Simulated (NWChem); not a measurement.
# GaNH$_{6}$O$_{2}$; SMILES of its parts N.[OH][GaH][OH]

```xyz
10

Ga     0.2467    -0.0025    -0.2577
H      0.5239    -0.0070    -1.8093
O      0.4705     1.5321     0.6940
H      1.2750     2.0149     0.4885
O      0.4461    -1.5372     0.6993
H      1.2433    -2.0331     0.4964
N     -1.8065     0.0140     0.1200
H     -2.2994    -0.8080    -0.2258
H     -2.2797     0.8556    -0.2059
H     -1.8570     0.0022     1.1402
```
Atoms are numbered in this order, from 1.

This is a stationary point of PBE0/def2-SVP (NWChem), point group C1. 

### Question
Is it a minimum? If not, what does it relax to?

### Answer
No. It has an imaginary frequency of 160i cm⁻¹. Following that mode (on a finer grid) lowers the energy by 1.6 kcal/mol and ends, with real frequencies alone, at point group C1:
```xyz
10

Ga     0.2627     0.0488    -0.4266
H      0.4329     0.0283    -1.9878
O      0.4909     1.5973     0.5048
H      1.2210     1.5637     1.1292
O      0.6282    -1.4256     0.5766
H      1.1829    -2.0777     0.1404
N     -1.7862     0.0680     0.0316
H     -1.9422    -0.7478     0.6253
H     -2.4856     0.0864    -0.7083
H     -1.8674     0.9109     0.6039
```
